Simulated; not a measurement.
An input meant for RhCp(isoprene) (C10H13Rh) (charge 0, singlet; atoms displaced at random, 0.15 Å in each coordinate).

```yaml
crystal:
  periodic: [false, false, false]
  atoms:
    - {symbol: Rh, position_ang: [-0.307406, 0.877497, 0.744066]}
    - {symbol: C, position_ang: [-1.376050, -1.448879, 4.010398]}
    - {symbol: C, position_ang: [-2.226405, 1.722875, 4.895462]}
    - {symbol: C, position_ang: [0.101945, 3.184915, 5.073419]}
    - {symbol: C, position_ang: [2.870013, 1.331895, 4.243814]}
    - {symbol: C, position_ang: [1.279974, -1.534971, 4.946064]}
    - {symbol: H, position_ang: [-3.297546, -3.500413, 5.051110]}
    - {symbol: H, position_ang: [-4.595599, 2.689789, 4.805794]}
    - {symbol: H, position_ang: [0.219586, 5.875841, 5.085437]}
    - {symbol: H, position_ang: [5.034476, 2.423124, 4.479008]}
    - {symbol: H, position_ang: [2.997967, -3.652908, 4.643954]}
    - {symbol: C, position_ang: [-3.565907, 0.001109, -3.032501]}
    - {symbol: C, position_ang: [-0.181789, -1.234387, -3.862968]}
    - {symbol: C, position_ang: [-1.336096, -4.672236, -4.093431]}
    - {symbol: C, position_ang: [2.258706, 0.114768, -3.648691]}
    - {symbol: C, position_ang: [2.267781, 3.039690, -2.651531]}
    - {symbol: H, position_ang: [-4.923214, -0.819290, -3.373052]}
    - {symbol: H, position_ang: [0.795171, -5.891064, -3.264928]}
    - {symbol: H, position_ang: [-2.521146, -5.473623, -3.149683]}
    - {symbol: H, position_ang: [-1.176657, -4.689603, -6.414512]}
    - {symbol: H, position_ang: [4.608487, -1.142184, -3.855271]}
    - {symbol: H, position_ang: [4.547622, 3.737374, -2.317781]}
    - {symbol: H, position_ang: [-3.392615, 2.753958, -4.053096]}
    - {symbol: H, position_ang: [0.627800, 5.037034, -3.663828]}
basis:
  gaussian: {orbitals: def2-SVPD}
hamiltonian: {xc: {name: wB97}}
output: {forces: true}
```

```sh
$ dft run in.yaml --threads 2 --pin off --events-out ev --progress --plain --max-ram 22528MiB --backend cuda --devices 0, --max-vram 18GiB
```

Shortened log:

```
Functional definition: wB97
2837 factors; their error is unknown
1381 factors; integrals over basis functions are off by at most 1.0e-4 eV
mean field evaluation 1: about -13341.5036 eV, gradient 1.2e2 eV
mean field evaluation 2: about -12069.9229 eV, gradient 4.3e2 eV
mean field evaluation 4: about -12687.0362 eV, gradient 2.9e2 eV
mean field evaluation 8: about -13443.0972 eV, gradient 1.6e1 eV
mean field evaluation 16: about -13447.6346 eV, gradient 1.4e-1 eV
mean field evaluation 32: about -13447.6376 eV, gradient 9.0e-6 eV
mean field evaluation 64: about -13447.5718 eV, gradient 2.5e0 eV
mean field -13447.63764025 eV, -494.1915681428 hartree, gradient 9.0e-6 eV, S^2 0.000000; 6 other end points of the search recorded, 0 dependent functions left out
reference -13447.63760374 eV, -494.1915668014 hartree; 45, 45 occupied and 293, 293 virtual orbitals, 2837 factors
Total energy: -13447.63760374 eV, -494.1915668014 hartree
Atom 0 at    -0.307406     0.877497     0.744066 Å, force     0.322657     0.086077     0.593978 eV/Å
Atom 1 at    -1.376050    -1.448879     4.010398 Å, force     1.076419    -1.097075     1.129657 eV/Å
Atom 2 at    -2.226405     1.722875     4.895462 Å, force    -0.193262     1.835794    -0.022928 eV/Å
Atom 3 at     0.101945     3.184915     5.073419 Å, force    -1.590012     0.802771    -0.233071 eV/Å
Atom 4 at     2.870013     1.331895     4.243814 Å, force     1.559161     0.857419     0.044940 eV/Å
Atom 5 at     1.279974    -1.534971     4.946064 Å, force    -0.598546    -1.089964    -0.818769 eV/Å
Atom 6 at    -3.297546    -3.500413     5.051110 Å, force     1.268907     1.258589    -0.584289 eV/Å
Atom 7 at    -4.595599     2.689789     4.805794 Å, force     2.447983    -0.766819     0.083892 eV/Å
Atom 8 at     0.219586     5.875841     5.085437 Å, force    -0.283136    -2.321659    -0.054056 eV/Å
Atom 9 at     5.034476     2.423124     4.479008 Å, force    -2.490929    -1.170082    -0.326697 eV/Å
Atom 10 at     2.997967    -3.652908     4.643954 Å, force    -1.533855     1.618829     0.140236 eV/Å
Atom 11 at    -3.565907     0.001109    -3.032501 Å, force    -3.289799    -0.828885    -1.341111 eV/Å
Atom 12 at    -0.181789    -1.234387    -3.862968 Å, force     1.723100     0.362877     0.130701 eV/Å
Atom 13 at    -1.336096    -4.672236    -4.093431 Å, force    -0.168793    -2.077714     0.966709 eV/Å
Atom 14 at     2.258706     0.114768    -3.648691 Å, force    -0.081728    -1.861794    -0.271686 eV/Å
Atom 15 at     2.267781     3.039690    -2.651531 Å, force     1.377017     1.922012    -0.328862 eV/Å
Atom 16 at    -4.923214    -0.819290    -3.373052 Å, force     3.721099     2.635234     0.752175 eV/Å
Atom 17 at     0.795171    -5.891064    -3.264928 Å, force    -1.836670     1.030128    -0.690851 eV/Å
Atom 18 at    -2.521146    -5.473623    -3.149683 Å, force     2.912336     2.049446    -2.787505 eV/Å
Atom 19 at    -1.176657    -4.689603    -6.414512 Å, force    -0.464708    -0.123141     2.574489 eV/Å
Atom 20 at     4.608487    -1.142184    -3.855271 Å, force    -2.164441     0.948206     0.165693 eV/Å
Atom 21 at     4.547622     3.737374    -2.317781 Å, force    -2.838306    -0.715556    -0.502831 eV/Å
Atom 22 at    -3.392615     2.753958    -4.053096 Å, force    -0.301486    -1.843625     0.594665 eV/Å
Atom 23 at     0.627800     5.037034    -3.663828 Å, force     1.426995    -1.511070     0.785521 eV/Å
Dipole moment:    -0.627068    -0.031509    -1.168850 e Å
```

In this input the geometry is stretched to more than twice its size. The run converged. The result belongs to that input, not to the species as meant.

In the def2 sets Rh takes a core potential; there is no spin–orbit coupling.

Cost: the calculation behind this (24 atoms in its input) took 24 s (wall time) on one NVIDIA H100 GPU, with 2 threads of AMD EPYC 7R13. The host and GPU were shared, so the time is rough. The program was a development build.
